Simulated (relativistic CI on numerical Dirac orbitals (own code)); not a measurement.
## What each ingredient does to the levels of Fm LVII

Base calculation: Dirac-Coulomb-Breit CI, KLI orbitals optimised for each configuration, QED by a radiative potential, unscaled Slater integrals.

Configurations in the expansion (outside the closed core [Ar] 3d10): 4s2 4p6 4d8, 4s2 4p6 4d7 4f, 4s2 4p5 4d9, 4s2 4p5 4d8 4f, 4s 4p6 4d9, 4s 4p6 4d8 4f, 4s2 4p6 4d7 5s, 4s2 4p6 4d6 4f 5s, 4s2 4p6 4d7 5p, 4s2 4p5 4d8 5s, 4s2 4p6 4d7 5f, 4s2 4p6 4d6 5s 5p, 4p6 4d9 4f, 4s2 4p6 4d7 6p, 4s 4p6 4d8 5p, 4p6 4d9 5p, 4p6 4d10, 4p5 4d10 4f, 4p6 4d9 5s, 4p5 4d10 5s, 4p5 4d9 4f 5s. Double excitations out of closed p, d and f shells are left out; levels of such configurations are missing from the list, as are those of other unlisted configurations, and high levels can miss mixing partners.

The lowest level and the first level of each name with at least 55 % of one term (blank where a level has no safe partner in the second run):

| Level | Base (eV) | Shift (eV) |
| --- | --- | --- |
| 4s2 4p6 4d8 3F_4 | 0.000 | 0.000 |
| 4s2 4p6 4d8 3F_3 | 83.866 | +1.286 |
| 4s2 4p6 4d8 3P_1 | 92.779 | +1.014 |
| 4s2 4p6 4d8 1G_4 | 92.959 | +1.481 |
| 4s2 4p6 4d8 3F_2 | 172.465 | +2.616 |
| 4s2 4p6 4d7 4f 3D°_1 | 325.107 | +0.685 |
| 4s2 4p6 4d7 4f 3P°_0 | 332.143 | +0.347 |
| 4s2 4p6 4d7 4f 5D°_0 | 404.144 | +2.050 |

At this charge energies of transitions that change n are usually good to better than 1 %, and those within a shell (Δn = 0) to a few per cent.

Task: One thing was changed in a second run, which moved the levels as shown. Which?
A. configuration mixing switched off
B. QED terms removed
C. valence Slater integrals scaled by 0.9
D. Breit term removed

Result: D. Breit term removed. The Breit term mainly narrows fine-structure intervals, so removing it widens them.

LS names give the leading component of a level, which can be under half, so a name can repeat, a term be missing and a line seem to break the LS rules.

Timing: of two timed runs behind this, the shorter took 2.8 s of wall time and the longer 4.7 s, on one thread of Intel Xeon Platinum 8259CL (Skylake/Cascade Lake). The hosts were shared with other jobs, which can slow a run.
